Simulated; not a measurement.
Reaction (ligand exchange at the Al–C bond): `[CH3][Al]([NH2])[Br]` + H–F → `[NH2][Al]([F])[Br]` + CH₄

Computed with an electronic-structure code on PBE0-D4/def2-TZVP structures; ΔE is electronic, products minus reactants. CBS: MP2 limit from def2 TZ/QZ plus the TZ coupled-cluster correction, frozen cores. This one scheme is used for every species. Functionals use def2-TZVPP. HSE06 is defined as in plane-wave codes. For Br outer-core shells are correlated without core-valence functions, which leaves a few kJ/mol of doubt a bond. Scalar relativity is left out up to krypton. One conformer a species, not always the lowest.

CCSD(T)/CBS gives -1.85 eV.

Another level gave -1.91 eV. Which?
A. ωB97M-V/def2-TZVPP
B. r2SCAN-D4/def2-TZVPP
C. HSE06-D4/def2-TZVPP
D. BLYP/def2-TZVPP

B. r2SCAN-D4 -1.91, BLYP -1.96, HSE06-D4 -1.77, ωB97M-V -1.85 eV.

What do rigid-rotor, harmonic-oscillator terms from PBE0-D4/def2-TZVP frequencies (298.15 K, 1 bar) make of the CCSD(T)/CBS value? (Estimate.)

Computed: ΔZPE = +0.06 eV, ΔH = -1.81 eV, ΔS = -15 J/(mol·K), ΔG = -1.77 eV.

Largest T1 diagnostic among the species: 0.009.

The D4 term adds +0.05 eV with B3LYP and +0.03 eV with PBE0; it sums over pairs of atoms, weighted by their polarisabilities, and B3LYP, whose exchange is more repulsive, gets the larger term. In def2-TZVPP, CCSD(T) changes the Hartree–Fock value by +0.21 eV (the triples alone add +0.03 eV) and MP2 changes it by +0.20 eV. At CCSD(T), def2-SVP lies −0.14 eV from the extrapolated value and def2-TZVPP −0.01 eV.

B3LYP here is the variant with VWN-RPA as its local correlation; programs differ in this.

CCSD(T)/CBS has its own doubt, a few kJ/mol and more with outer-core shells, so smaller differences from it don't rank the levels.

Wall times of runs on species here (2 to 9 atoms): PBE0-D4/def2-TZVPP single point (4 runs), 0.15 to 2.7 s each; r2SCAN-D4/def2-TZVPP single point (4 runs), 0.5 to 3.9 s each; HSE06-D4/def2-TZVPP single point (2 runs), 1.8 to 3 s each; wB97M-V/def2-TZVPP single point (4 runs), 0.55 to 9.5 s each; PBE0-D4/def2-TZVP relaxation (4 runs), 0.76 to 19 s each; PBE0-D4/def2-TZVP vibrational analysis (4 runs), 1.2 to 84 s each. They ran on 2 to 4 threads (processor not recorded). The program was a development build.
